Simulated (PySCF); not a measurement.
Ga(H)(OH)2(NH3) (GaH6NO2), SMILES N.[OH][GaH][OH] (of its parts, which are bonded in the computed structure), neutral, multiplicity 1.

The structure is a stationary point at TPSSh-D3(BJ)/def2-SVP. The structure was generated by enumeration; whether it is a known compound was not checked. Other conformers were not sampled.

Two levels are set side by side: TDDFT-PBE/def2-SVPD (PySCF) and TDDFT-PBE0/def2-SVPD (PySCF). Vertical, same geometry. The lowest singlet is HOMO→LUMO 89 % with PBE and HOMO→LUMO 88 % with the other functional; states are paired by order. Differences are taken from unrounded values.

```csv
quantity,TDDFT-PBE0
lowest singlet excitation (eV),6.38
lowest triplet excitation (TDA) (eV),6.10
first bright state (f over 0.05) (eV),6.52
its oscillator strength,0.08
```

### Question
What does TDDFT-PBE give, and how far is it from TDDFT-PBE0? (The exact figures need the calculation; the answer reports its results.)

### Answer

```tsv
quantity	TDDFT-PBE	TDDFT-PBE minus TDDFT-PBE0
lowest singlet excitation (eV)	5.17	-1.21
lowest triplet excitation (TDA) (eV)	5.03	-1.06
first bright state (f over 0.05) (eV)	5.29	-1.22
its oscillator strength	0.06	-0.02
```

A lower first singlet is the usual sign of a functional without exact exchange. Differences between two approximate levels are no errors against the true value.

Rough cost on one machine, each run with all the roots and properties that it gave: TDDFT-PBE0 against TDDFT-PBE about 3 times.
